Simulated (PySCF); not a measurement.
fac-Mo(NH3)3(CO)3, C₃H₉MoN₃O₃ (singlet state).
Bonds: Mo1–N2, Mo1–C6, Mo1–N8, Mo1–C12, Mo1–N14, Mo1–C18, C6–O7, C12–O13, C18–O19. Hydrogens: H3, H4, H5 on N2; H9, H10, H11 on N8; H15, H16, H17 on N14.

The calculation used PBE0-D3(BJ)/def2-SVP geometry optimisation, gas phase, def2 core potentials past Kr (PySCF 2.14.0).

(1) Give the optimised bond lengths and angles.

Answers

(1) 
| bond | length (Å) |
| --- | --- |
| Mo1–N2, Mo1–N8, Mo1–N14 | 2.350 |
| Mo1–C6, Mo1–C12, Mo1–C18 | 1.932 |
| N2–H3 and 8 like bonds | 1.020 |
| C6–O7, C12–O13, C18–O19 | 1.168 |

Bonds in one row agree within 0.01 Å and their mean is given. A selection of angles:
| angle | degrees |
| --- | --- |
| N2–Mo1–C6 | 179.2 |
| N2–Mo1–N8 | 86.6 |
| N2–Mo1–C12 | 92.9 |
| C6–Mo1–C12 | 87.6 |
| N8–Mo1–N14 | 86.5 |
| Mo1–C6–O7 | 179.6 |
| H3–N2–Mo1 | 100.5 |
| H4–N2–Mo1 | 118.1 |
| H5–N2–Mo1 | 117.2 |
| H9–N8–Mo1 | 100.4 |

Mo1 (molybdenum bonded to 3 C and 3 N) is octahedral (the three widest angles are 179.4°, 179.2° and 179.2°, the others run from 86.5° to 93.1°). All 3 C–O bonds measure 1.167 to 1.168 Å. N2 (nitrogen bonded to Mo and 3 H) is distorted tetrahedral (angles from 100.5° to 118.1°). All 3 Mo–N bonds measure 2.350 to 2.351 Å. All 3 C–Mo bonds measure 1.931 to 1.932 Å.

Point group: near C3v, missed by 0.11 Å at most; the miss may be what the optimiser left on a soft mode (Cs holds within 0.08 Å). Whether it is a minimum is left open (no frequencies).

Timing: the PBE0-D3(BJ)/def2-SVP geometry optimisation behind this (19 atoms in its input) took 15 min of wall time on one thread of Arm Neoverse V1, with a peak memory of 1.2 GiB. The host was shared, so the time is rough.
